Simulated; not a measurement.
Relaxation of ClH4O2Si2 (charge +1) (drawn as O[Si@@H]1[OH+][Si@@H]1Cl). Method: PBE0-D3(BJ)/def2-TZVP, restricted.

Input:
```yaml
crystal:
  periodic: [false, false, false]
  atoms:
    - { symbol: Si, position_ang: [0.8008, -0.1825, 0.4987] }
    - { symbol: O, position_ang: [-0.3059, -0.537, -0.7716] }
    - { symbol: Si, position_ang: [-1.3614, 0.2787, 0.3147] }
    - { symbol: Cl, position_ang: [-1.7917, 2.1921, -0.4178] }
    - { symbol: O, position_ang: [1.8432, 1.0896, 0.0096] }
    - { symbol: H, position_ang: [1.4037, -1.431, 0.9911] }
    - { symbol: H, position_ang: [-0.5209, -1.4967, -0.6562] }
    - { symbol: H, position_ang: [-2.4227, -0.6268, 0.7818] }
    - { symbol: H, position_ang: [2.3549, 0.7135, -0.7502] }
basis:
  gaussian: { orbitals: def2-TZVP }
hamiltonian:
  xc: pbe0
  dispersion: d3bj
total_charge: 1
magnetization:
  spin_polarized: false
relax:
  f_tol: 0.004
  max_steps: 150
  escape_saddle: false
```

Output:

```
[...]
these checks for a lower state are left out or cut short: starts, cluster_reference, orbital_swaps, neighbouring_geometries, increment
integrals: 0.13 GiB planned
1282 factors; their error is unknown
mean field: 1.18 GiB planned
mean field -32420.66094390 eV, -1191.4373141751 hartree, gradient 1.0e-5 eV, S^2 0.000000; 0 other end points of the search recorded, 0 dependent functions left out
the calculation of the forces begins
reference -32420.66097630 eV, -1191.4373153656 hartree; 32, 32 occupied and 165, 165 virtual orbitals, 1282 factors
relax step   9: F+E_penalty+E_count = -32420.86898292 eV  Δ(F+E_penalty+E_count) = -3.677e-3 eV  max|allowed force component| = 3.209e-1 eV/Å  Δτ_max = 0.0398 Å  (32 SCF iters, accepted)
these checks for a lower state are left out or cut short: starts, cluster_reference, orbital_swaps, neighbouring_geometries, increment
integrals: 0.13 GiB planned
1282 factors; their error is unknown
mean field: 1.18 GiB planned
mean field -32420.66523021 eV, -1191.4374716940 hartree, gradient 9.1e-6 eV, S^2 0.000000; 0 other end points of the search recorded, 0 dependent functions left out
the calculation of the forces begins
reference -32420.66526261 eV, -1191.4374728846 hartree; 32, 32 occupied and 165, 165 virtual orbitals, 1282 factors
relax step  10: F+E_penalty+E_count = -32420.87325185 eV  Δ(F+E_penalty+E_count) = -4.269e-3 eV  max|allowed force component| = 1.996e-1 eV/Å  Δτ_max = 0.0474 Å  (29 SCF iters, accepted)
these checks for a lower state are left out or cut short: starts, cluster_reference, orbital_swaps, neighbouring_geometries, increment
integrals: 0.13 GiB planned
1282 factors; their error is unknown
mean field: 1.18 GiB planned
mean field -32420.65646813 eV, -1191.4371496936 hartree, gradient 9.7e-6 eV, S^2 0.000000; 0 other end points of the search recorded, 0 dependent functions left out
the calculation of the forces begins
reference -32420.65650058 eV, -1191.4371508859 hartree; 32, 32 occupied and 165, 165 virtual orbitals, 1282 factors
relax step  11: F+E_penalty+E_count = -32420.86497961 eV  Δ(F+E_penalty+E_count) = +8.272e-3 eV  max|allowed force component| = 8.474e-1 eV/Å  Δτ_max = 0.0908 Å  (30 SCF iters, rejected (line search))
these checks for a lower state are left out or cut short: starts, cluster_reference, orbital_swaps, neighbouring_geometries, increment
integrals: 0.13 GiB planned
1282 factors; their error is unknown
mean field: 1.18 GiB planned
mean field evaluation 96: about -32420.6675 eV, gradient 2.4e-1 eV
mean field -32420.66759608 eV, -1191.4375586381 hartree, gradient 8.6e-6 eV, S^2 0.000000; 0 other end points of the search recorded, 0 dependent functions left out
the calculation of the forces begins
reference -32420.66762843 eV, -1191.4375598271 hartree; 32, 32 occupied and 165, 165 virtual orbitals, 1282 factors
relax step  12: F+E_penalty+E_count = -32420.87599746 eV  Δ(F+E_penalty+E_count) = -2.746e-3 eV  max|allowed force component| = 1.623e-1 eV/Å  Δτ_max = 0.0454 Å  (31 SCF iters, accepted)
these checks for a lower state are left out or cut short: starts, cluster_reference, orbital_swaps, neighbouring_geometries, increment
integrals: 0.13 GiB planned
1282 factors; their error is unknown
mean field: 1.18 GiB planned
mean field -32420.66864197 eV, -1191.4375970738 hartree, gradient 8.5e-6 eV, S^2 0.000000; 0 other end points of the search recorded, 0 dependent functions left out
the calculation of the forces begins
reference -32420.66867435 eV, -1191.4375982637 hartree; 32, 32 occupied and 165, 165 virtual orbitals, 1282 factors
relax step  13: F+E_penalty+E_count = -32420.87711475 eV  Δ(F+E_penalty+E_count) = -1.117e-3 eV  max|allowed force component| = 5.175e-2 eV/Å  Δτ_max = 0.0118 Å  (32 SCF iters, accepted)
these checks for a lower state are left out or cut short: starts, cluster_reference, orbital_swaps, neighbouring_geometries, increment
integrals: 0.13 GiB planned
1282 factors; their error is unknown
mean field: 1.18 GiB planned
mean field -32420.66883091 eV, -1191.4376040174 hartree, gradient 8.5e-6 eV, S^2 0.000000; 0 other end points of the search recorded, 0 dependent functions left out
the calculation of the forces begins
reference -32420.66886329 eV, -1191.4376052074 hartree; 32, 32 occupied and 165, 165 virtual orbitals, 1282 factors
relax step  14: F+E_penalty+E_count = -32420.87733701 eV  Δ(F+E_penalty+E_count) = -2.223e-4 eV  max|allowed force component| = 3.835e-2 eV/Å  Δτ_max = 0.0068 Å  (32 SCF iters, accepted)
these checks for a lower state are left out or cut short: starts, cluster_reference, orbital_swaps, neighbouring_geometries, increment
integrals: 0.13 GiB planned
1282 factors; their error is unknown
mean field: 1.18 GiB planned
mean field -32420.66882690 eV, -1191.4376038701 hartree, gradient 8.5e-6 eV, S^2 0.000000; 0 other end points of the search recorded, 0 dependent functions left out
the calculation of the forces begins
reference -32420.66885930 eV, -1191.4376050605 hartree; 32, 32 occupied and 165, 165 virtual orbitals, 1282 factors
relax step  15: F+E_penalty+E_count = -32420.87729779 eV  Δ(F+E_penalty+E_count) = +3.922e-5 eV  max|allowed force component| = 2.861e-2 eV/Å  Δτ_max = 0.0058 Å  (32 SCF iters, rejected (line search))
these checks for a lower state are left out or cut short: starts, cluster_reference, orbital_swaps, neighbouring_geometries, increment
integrals: 0.13 GiB planned
1282 factors; their error is unknown
mean field: 1.18 GiB planned
mean field evaluation 128: about -32420.6689 eV, gradient 8.5e-6 eV
mean field -32420.66887663 eV, -1191.4376056974 hartree, gradient 8.5e-6 eV, S^2 0.000000; 0 other end points of the search recorded, 0 dependent functions left out
the calculation of the forces begins
reference -32420.66890901 eV, -1191.4376068875 hartree; 32, 32 occupied and 165, 165 virtual orbitals, 1282 factors
relax step  16: F+E_penalty+E_count = -32420.87740257 eV  Δ(F+E_penalty+E_count) = -6.556e-5 eV  max|allowed force component| = 7.668e-3 eV/Å  Δτ_max = 0.0028 Å  (32 SCF iters, accepted)
these checks for a lower state are left out or cut short: starts, cluster_reference, orbital_swaps, neighbouring_geometries, increment
integrals: 0.13 GiB planned
1282 factors; their error is unknown
mean field: 1.18 GiB planned
mean field -32420.66885885 eV, -1191.4376050442 hartree, gradient 8.5e-6 eV, S^2 0.000000; 0 other end points of the search recorded, 0 dependent functions left out
the calculation of the forces begins
reference -32420.66889124 eV, -1191.4376062343 hartree; 32, 32 occupied and 165, 165 virtual orbitals, 1282 factors
relax step  17: F+E_penalty+E_count = -32420.87743462 eV  Δ(F+E_penalty+E_count) = -3.205e-5 eV  max|allowed force component| = 7.384e-3 eV/Å  Δτ_max = 0.0051 Å  (32 SCF iters, accepted)
these checks for a lower state are left out or cut short: starts, cluster_reference, orbital_swaps, neighbouring_geometries, increment
integrals: 0.13 GiB planned
1282 factors; their error is unknown
mean field: 1.18 GiB planned
mean field -32420.66882148 eV, -1191.4376036709 hartree, gradient 1.8e-5 eV, S^2 0.000000; 0 other end points of the search recorded, 0 dependent functions left out
the calculation of the forces begins
reference -32420.66885387 eV, -1191.4376048609 hartree; 32, 32 occupied and 165, 165 virtual orbitals, 1282 factors
relax step  18: F+E_penalty+E_count = -32420.87743966 eV  Δ(F+E_penalty+E_count) = -5.041e-6 eV  max|allowed force component| = 2.579e-3 eV/Å  Δτ_max = 0.0018 Å  (23 SCF iters, accepted)
integrals: 0.13 GiB planned
1282 factors; their error is unknown
mean field: 1.18 GiB planned
mean field -32420.66882148 eV, -1191.4376036709 hartree, gradient 1.8e-5 eV, S^2 0.000000; 1 other end points of the search recorded, 0 dependent functions left out
the calculation of the forces begins
reference -32420.66885387 eV, -1191.4376048609 hartree; 32, 32 occupied and 165, 165 virtual orbitals, 1282 factors
Total energy: -32420.87747204 eV, -1191.4452714374 hartree
Atom 0 at     0.835061    -0.133426     0.474594 Å, force     0.000207    -0.000829    -0.000332 eV/Å
Atom 1 at    -0.451062    -0.751467    -0.624745 Å, force    -0.001762     0.001426     0.002093 eV/Å
Atom 2 at    -1.366454     0.346063     0.459614 Å, force     0.002048    -0.000095    -0.002579 eV/Å
Atom 3 at    -2.058305     1.939110    -0.510773 Å, force    -0.001100    -0.000147     0.001010 eV/Å
Atom 4 at     1.817302     0.866693    -0.286789 Å, force    -0.000558     0.000372    -0.000029 eV/Å
Atom 5 at     1.460293    -1.279825     1.154139 Å, force     0.000561    -0.000763     0.000975 eV/Å
Atom 6 at    -0.584061    -1.296199    -1.416801 Å, force     0.000435    -0.000718    -0.000738 eV/Å
Atom 7 at    -2.415353    -0.420247     1.148622 Å, force     0.000201     0.000611    -0.000428 eV/Å
Atom 8 at     2.762581     0.729197    -0.397761 Å, force    -0.000033     0.000143     0.000029 eV/Å
Dipole moment:     0.477118    -0.830789     0.057184 e Å
```

Vibrations at the relaxed geometry, end of the output:

```
Atom 0 at     0.835061    -0.133426     0.474594 Å, force     0.000237    -0.000894    -0.000412 eV/Å
Atom 1 at    -0.451062    -0.751467    -0.624745 Å, force    -0.001758     0.001494     0.002118 eV/Å
Atom 2 at    -1.366454     0.346063     0.459614 Å, force     0.002047    -0.000185    -0.002476 eV/Å
Atom 3 at    -2.058305     1.939110    -0.510772 Å, force    -0.001136    -0.000073     0.000921 eV/Å
Atom 4 at     1.817302     0.866693    -0.286789 Å, force    -0.000561     0.000390    -0.000003 eV/Å
Atom 5 at     1.460293    -1.279825     1.154139 Å, force     0.000569    -0.000755     0.000986 eV/Å
Atom 6 at    -0.584061    -1.296199    -1.416801 Å, force     0.000435    -0.000723    -0.000735 eV/Å
Atom 7 at    -2.415353    -0.420247     1.148621 Å, force     0.000202     0.000612    -0.000431 eV/Å
Atom 8 at     2.762581     0.729197    -0.397761 Å, force    -0.000035     0.000134     0.000032 eV/Å
Dipole moment:     0.477117    -0.830787     0.057183 e Å
Vibrations: 85.22 163.03 212.45 252.26 302.61 335.55 389.16 444.31 610.95 648.13 675.32 699.00 777.49 800.52 836.13 935.38 1040.11 2300.21 2309.97 3720.23 3881.75 cm⁻¹, zero-point energy 1.327856 eV
```

Outcome: the intended bonds are there; minimum. Another start of this set ends 0.228 eV lower at this level ([H]/[O+]=[Si](\O)[SiH2]Cl; Cs). Bonds are judged by distance (1.2 times the sum of covalent radii, 1.32 for bridging hydrogen, 1.5 where pieces are held stiffly; atoms across a flat four-ring of two O, N, S or halogen bridges, and doubly bridged s-block atoms, are not joined).
